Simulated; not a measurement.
Ac80+, 9 electrons, occupied as [He] 2s2 2p5.

Method: Dirac Kohn-Sham, relativistic LDA (MacDonald-Vosko exchange, VWN5 correlation), spin-unpolarised, spherical densities, finite nucleus; open shells fill j = l - 1/2 first; Fermi nuclear charge, rms radius 5.6697 fm; computed with a radial shooting solver on a logarithmic mesh with Libxc functionals.

Energy parts (eV):
total: -432604.20
kinetic: 550926.21
electron-nucleus: -1004379.10
Hartree: 23687.37
exchange-correlation: -2838.68

Orbitals (lengths in bohr, moments of r in powers of bohr; r(90%) holds 90 % of the orbital's charge):
orbital	occ.	eigenvalue (eV)	<r>	r(90%)	<r^2>
1s1/2	2	-114601.2	0.01439	0.0265	0.0002894
2s1/2	2	-27543.90	0.05863	0.0923	0.004130
2p1/2	2	-27026.01	0.04753	0.0799	0.002843
2p3/2	3	-23676.58	0.05683	0.0919	0.003916

The highest occupied level is 2p3/2 at -23677 eV. For comparison, the ionisation energy in NIST's Atomic Spectra Database is 23890 eV (theoretical). In exact Kohn-Sham theory the highest level is minus the ionisation energy, but local and semilocal functionals leave it too shallow, through self-interaction and a potential that decays too fast; potentials with the right tail come closer. The density falls to 0.001 e/bohr^3 at r = 0.26 bohr. Summed over all electrons, <r^2> = 0.02627 bohr^2, which gives a Langevin (diamagnetic) susceptibility term of -0.0208 x 10^-6 cm^3/mol.

Beside tabulated values, note that spin-unpolarised runs miss the spin-polarisation part of the exchange energy of open shells.

The run behind this took 0.03 s (wall time) on one thread (processor not recorded).
